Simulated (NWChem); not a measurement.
System: BAsH3F3; SMILES of its parts FB(F)F.[AsH3]

NWChem printed, in part:

```
             Northwest Computational Chemistry Package (NWChem) 7.3.0
             --------------------------------------------------------

                             Geometry "geometry" -> ""
                             -------------------------

 Output coordinates in angstroms (scale by  1.889725989 to convert to a.u.)

  No.       Tag          Charge          X              Y              Z
 ---- ---------------- ---------- -------------- -------------- --------------
    1 B                    5.0000     0.00164200     1.65672600     0.05519300
    2 F                    9.0000     1.17575700     1.64575300     0.64637800
    3 F                    9.0000    -1.09544900     1.61265800     0.77822400
    4 F                    9.0000    -0.07660700     1.86600900    -1.24037300
    5 As                  33.0000     0.01636800    -1.40294100    -0.31767600
    6 H                    1.0000     1.09850800    -2.13382800    -1.09470500
    7 H                    1.0000    -1.11611100    -2.14422800    -1.00830500
    8 H                    1.0000     0.06667100    -2.37137400     0.85215200

 Effective nuclear repulsion energy (a.u.)     324.9453608404

                              NWChem Property Module
                              ----------------------

  itol2e modified to match energy
  convergence criterion.

                                 NWChem DFT Module
                                 -----------------

 Summary of "ao basis" -> "ao basis" (spherical)
 ------------------------------------------------------------------------------
       Tag                 Description            Shells   Functions and Types
 ---------------- ------------------------------  ------  ---------------------
 B                           6-31g*                  6       14   3s2p1d
 F                           6-31g*                  6       14   3s2p1d
 As                          6-31g*                 12       32   5s4p3d
 H                           6-31g*                  2        2   2s

  itol2e modified to match energy
  convergence criterion.

            General Information
            -------------------
          SCF calculation type: DFT
          Wavefunction type:  closed shell.
          No. of atoms     :     8
          No. of electrons :    68
           Alpha electrons :    34
            Beta electrons :    34
          Charge           :     0
          Spin multiplicity:     1
          Use of symmetry is: off; symmetry adaption is: off
          Maximum number of iterations: 150
          AO basis - number of functions:    94
                     number of shells:    42
          Convergence on energy requested:  1.00D-07
          Convergence on density requested:  1.00D-05
          Convergence on gradient requested:  5.00D-04

              XC Information
              --------------
                         B3LYP Method XC Potential
                     Hartree-Fock (Exact) Exchange  0.200
                        Slater Exchange Functional  0.800 local
                    Becke 1988 Exchange Functional  0.720 non-local
              Lee-Yang-Parr Correlation Functional  0.810
                  VWN I RPA Correlation Functional  0.190 local

             Grid Information
             ----------------
          Grid used for XC integration:  fine
          Radial quadrature: Mura-Knowles
          Angular quadrature: Lebedev.
          Tag              B.-S. Rad. Rad. Pts. Rad. Cut. Ang. Pts.
          ---              ---------- --------- --------- ---------
          B                   0.85       70          11.0       590
          F                   0.50       70          12.0       590
          As                  1.15      140          10.0       974
          H                   0.35       60          11.0       590
          Grid pruning is: on
          Number of quadrature shells:   600
          Spatial weights used:  Erf1

      Superposition of Atomic Density Guess
      -------------------------------------

 Sum of atomic energies:       -2557.98322985

      Non-variational initial energy
      ------------------------------

 Total energy =   -2559.123844
 1-e energy   =   -4212.662933
 2-e energy   =    1328.593729
 HOMO         =      -0.308411
 LUMO         =       0.091450

   convergence    iter        energy       DeltaE   RMS-Dens  Diis-err
 ---------------- ----- ----------------- --------- --------- ---------
 d= 0,ls=0.0,diis     1  -2561.8549263777 -2.89D+03  1.13D-02  9.83D-01
 d= 0,ls=0.0,diis     2  -2561.8591780841 -4.25D-03  4.95D-03  1.30D+00
 d= 0,ls=0.0,diis     3  -2561.9623677516 -1.03D-01  8.48D-04  2.84D-02
 d= 0,ls=0.0,diis     4  -2561.9644082346 -2.04D-03  1.89D-04  1.38D-03
 d= 0,ls=0.0,diis     5  -2561.9645155855 -1.07D-04  4.42D-05  3.29D-05
  Resetting Diis
 d= 0,ls=0.0,diis     6  -2561.9645176742 -2.09D-06  5.91D-06  1.30D-06
 d= 0,ls=0.0,diis     7  -2561.9645177548 -8.06D-08  3.04D-06  2.95D-08

         Total DFT energy =    -2561.964517754801
      One electron energy =    -4214.891394423969
           Coulomb energy =     1447.778432128981
    Exchange-Corr. energy =     -119.796916300261
 Nuclear repulsion energy =      324.945360840447

 Numeric. integr. density =       68.000001426089

                       DFT Final Molecular Orbital Analysis
                       ------------------------------------

 Vector   32  Occ=2.000000D+00  E=-3.809241D-01
              MO Center= -3.2D-01, -1.9D+00, -5.3D-01, r^2= 2.0D+00
   Bfn.  Coefficient  Atom+Function         Bfn.  Coefficient  Atom+Function
  ----- ------------  ---------------      ----- ------------  ---------------
    67      0.433928  5 As px                92     -0.270841  7 H  s
    91     -0.268596  7 H  s                 69      0.239982  5 As pz
    63     -0.188918  5 As px                94      0.141029  8 H  s
    93      0.139875  8 H  s                 90      0.129735  6 H  s
    89      0.128704  6 H  s                 65     -0.104480  5 As pz

 Vector   33  Occ=2.000000D+00  E=-3.809094D-01
              MO Center=  3.5D-01, -1.9D+00, -2.2D-01, r^2= 2.0D+00
   Bfn.  Coefficient  Atom+Function         Bfn.  Coefficient  Atom+Function
  ----- ------------  ---------------      ----- ------------  ---------------
    69      0.430720  5 As pz                67     -0.241746  5 As px
    90     -0.237824  6 H  s                 89     -0.235826  6 H  s
    94      0.231315  8 H  s                 93      0.229386  8 H  s
    65     -0.187521  5 As pz                63      0.105248  5 As px
    73      0.084742  5 As pz                85     -0.061441  5 As d -1

 Vector   34  Occ=2.000000D+00  E=-2.892332D-01
              MO Center=  1.6D-02, -1.1D+00, -2.9D-01, r^2= 2.3D+00
   Bfn.  Coefficient  Atom+Function         Bfn.  Coefficient  Atom+Function
  ----- ------------  ---------------      ----- ------------  ---------------
    68      0.568374  5 As py                66     -0.409108  5 As s
    72      0.248198  5 As py                64     -0.240962  5 As py
    70      0.176311  5 As s                 62      0.160319  5 As s
    90     -0.119920  6 H  s                 92     -0.119829  7 H  s
    94     -0.119868  8 H  s                 89     -0.114586  6 H  s

 Vector   35  Occ=0.000000D+00  E= 1.682770D-02
              MO Center=  1.3D-02, -1.4D+00, -3.1D-01, r^2= 3.5D+00
   Bfn.  Coefficient  Atom+Function         Bfn.  Coefficient  Atom+Function
  ----- ------------  ---------------      ----- ------------  ---------------
    92      0.849379  7 H  s                 94     -0.788527  8 H  s
    73      0.740694  5 As pz                71      0.540673  5 As px
    69      0.407445  5 As pz                67      0.297420  5 As px
    91      0.170929  7 H  s                 93     -0.158760  8 H  s
    65     -0.144342  5 As pz                63     -0.105361  5 As px

 Vector   36  Occ=0.000000D+00  E= 1.683209D-02
              MO Center=  1.9D-02, -1.4D+00, -3.2D-01, r^2= 3.5D+00
   Bfn.  Coefficient  Atom+Function         Bfn.  Coefficient  Atom+Function
  ----- ------------  ---------------      ----- ------------  ---------------
    90      0.945526  6 H  s                 71     -0.745945  5 As px
    73      0.536221  5 As pz                94     -0.525185  8 H  s
    92     -0.420174  7 H  s                 67     -0.410561  5 As px
    69      0.295401  5 As pz                89      0.190397  6 H  s
    63      0.145434  5 As px                93     -0.105688  8 H  s

[...]

          -----------------------------------------
          Chemical Shielding Tensors (GIAO, in ppm)
          -----------------------------------------

                                NWChem CPHF Module
                                ------------------

  scftype          =     RHF
  nclosed          =       34
  nopen            =        0
  variables        =     2040
  # of vectors     =        3
  tolerance        = 0.10D-03
  level shift      = 0.00D+00
  max iterations   =       50
  max subspace     =       30

 SCF residual:    1.9039715082870329E-004

Iterative solution of linear equations
  No. of variables     2040
  No. of equations        3
  Maximum subspace       30
        Iterations       50
       Convergence  1.0D-04

   iter   nsub   residual    time
   ----  ------  --------  ---------
     1      3    2.76D-01      34.4
     2      6    7.95D-03      38.1
     3      9    6.56D-04      42.0
     4     12    3.43D-05      45.6

      Atom:    1  B
        Diamagnetic
    204.9486      0.1172      0.0131
      0.1172    191.6724     -1.6150
      0.0131     -1.6150    204.7523

        Paramagnetic
    -98.0039     -0.0241      0.0115
     -0.0241    -95.4861      0.3082
      0.0115      0.3082    -97.9797

        Total Shielding Tensor
    106.9447      0.0931      0.0246
      0.0931     96.1863     -1.3069
      0.0246     -1.3069    106.7726

           isotropic =     103.3012
          anisotropy =       5.4784

          Principal Components and Axis System
                 1           2           3
              106.9535    106.9237     96.0265

      1         0.8573     -0.5147     -0.0087
      2        -0.0547     -0.1080      0.9926
      3         0.5119      0.8505      0.1207

      Atom:    2  F
        Diamagnetic
    481.0347      0.3313     12.2161
      0.3313    460.6409      0.6309
     12.2161      0.6309    463.1525

        Paramagnetic
   -153.6927     -1.6234     59.0478
     -1.6234    -80.0192     23.1722
     59.0478     23.1722   -238.4999

        Total Shielding Tensor
    327.3419     -1.2921     71.2639
     -1.2921    380.6218     23.8030
     71.2639     23.8030    224.6525

           isotropic =     310.8721
          anisotropy =     114.2757

          Principal Components and Axis System
                 1           2           3
              387.0559    359.8368    185.7235

      1         0.2954      0.8441     -0.4475
      2         0.9181     -0.3804     -0.1113
      3         0.2642      0.3780      0.8873

      Atom:    3  F
        Diamagnetic
    477.9577      0.2951    -13.9511
      0.2951    460.6652      0.2524
    -13.9511      0.2524    466.1817

        Paramagnetic
   -168.6279      1.7872    -67.8543
      1.7872    -79.9272     21.1258
    -67.8543     21.1258   -223.5291

        Total Shielding Tensor
    309.3298      2.0823    -81.8054
      2.0823    380.7380     21.3783
    -81.8054     21.3783    242.6526

           isotropic =     310.9068
          anisotropy =     114.2878

          Principal Components and Axis System
                 1           2           3
              387.0987    359.8071    185.8146

      1        -0.2899      0.7827      0.5507
      2         0.9092      0.4049     -0.0968
      3         0.2988     -0.4727      0.8291

      Atom:    4  F
        Diamagnetic
    457.0080     -0.3419      1.7672
     -0.3419    461.6375     -4.9047
      1.7672     -4.9047    486.1742

        Paramagnetic
   -270.6017     -2.8923      8.4616
     -2.8923    -75.9671     -0.8516
      8.4616     -0.8516   -125.5897

        Total Shielding Tensor
    186.4063     -3.2342     10.2288
     -3.2342    385.6704     -5.7563
     10.2288     -5.7563    360.5845

           isotropic =     310.8871
          anisotropy =     114.2785

          Principal Components and Axis System
                 1           2           3
              387.0727    359.8227    185.7657

      1        -0.0270      0.0532      0.9982
      2         0.9746      0.2234      0.0145
      3        -0.2222      0.9733     -0.0579

      Atom:    5  As
        Diamagnetic
   2876.8141     -0.0190     -0.0028
     -0.0190   2877.4985      0.0828
     -0.0028      0.0828   2876.8244

        Paramagnetic
   -902.2409      0.0110      0.0188
      0.0110   -978.6294     -9.2808
      0.0188     -9.2808   -903.4051

        Total Shielding Tensor
   1974.5731     -0.0080      0.0160
     -0.0080   1898.8691     -9.1980
      0.0160     -9.1980   1973.4193

           isotropic =    1948.9538
          anisotropy =      38.4390

          Principal Components and Axis System
                 1           2           3
             1974.5798   1974.5307   1897.7510

      1         0.9295     -0.3687      0.0001
      2        -0.0446     -0.1121      0.9927
      3         0.3660      0.9228      0.1207

      Atom:    6  H
        Diamagnetic
     32.8095     -8.3874     -8.7532
     -8.3874     26.7225      6.0695
     -8.7532      6.0695     26.9474

        Paramagnetic
     -0.1852      2.0617      2.3452
      2.0617      0.7937     -1.5924
      2.3452     -1.5924      1.4245

        Total Shielding Tensor
     32.6243     -6.3257     -6.4080
     -6.3257     27.5162      4.4771
     -6.4080      4.4771     28.3719

           isotropic =      29.5041
          anisotropy =      18.0447

          Principal Components and Axis System
                 1           2           3
               41.5339     23.7541     23.2244

      1         0.7108      0.5326      0.4595
      2        -0.4838     -0.1040      0.8690
      3        -0.5106      0.8399     -0.1838

      Atom:    7  H
        Diamagnetic
     33.9549      8.8908      8.1424
      8.8908     26.8985      5.4775
      8.1424      5.4775     25.6273

        Paramagnetic
     -0.4969     -2.1903     -2.1800
     -2.1903      0.7496     -1.4495
     -2.1800     -1.4495      1.7787

        Total Shielding Tensor
     33.4580      6.7006      5.9623
      6.7006     27.6481      4.0280
      5.9623      4.0280     27.4060

           isotropic =      29.5040
          anisotropy =      18.0287

          Principal Components and Axis System
                 1           2           3
               41.5232     23.7536     23.2354

      1         0.7435     -0.4661     -0.4795
      2         0.4909     -0.1065      0.8647
      3         0.4541      0.8783     -0.1496

      Atom:    8  H
        Diamagnetic
     20.6705     -0.5226      0.6099
     -0.5226     30.9957    -11.8928
      0.6099    -11.8928     34.8159

        Paramagnetic
      3.1029      0.1308     -0.1661
      0.1308     -0.2724      2.9020
     -0.1661      2.9020     -0.7988

        Total Shielding Tensor
     23.7734     -0.3919      0.4439
     -0.3919     30.7233     -8.9907
      0.4439     -8.9907     34.0170

           isotropic =      29.5046
          anisotropy =      18.0384

          Principal Components and Axis System
                 1           2           3
               41.5302     23.7542     23.2293

      1         0.0333      0.9989      0.0321
      2        -0.6399     -0.0033      0.7684
      3         0.7677     -0.0461      0.6391
```

Level: B3LYP/6-31G* (spherical d), GIAO. Structure relaxed at the PBE0/def2-SVP level. The printed shielding anisotropy is the first printed principal value minus the mean of the other two.

**Question.** Reconstruct the input file.

**Answer.** One answer among several that fit: the input that was run:
```
start job
memory heap 200 mb stack 900 mb global 1100 mb
geometry units angstroms noautosym nocenter noautoz
  B      0.001642     1.656726     0.055193
  F      1.175757     1.645753     0.646378
  F     -1.095449     1.612658     0.778224
  F     -0.076607     1.866009    -1.240373
  As     0.016368    -1.402941    -0.317676
  H      1.098508    -2.133828    -1.094705
  H     -1.116111    -2.144228    -1.008305
  H      0.066671    -2.371374     0.852152
end
basis spherical
  * library 6-31g*
end
dft
  xc b3lyp
  iterations 150
end
property
  shielding
end
task dft property
```
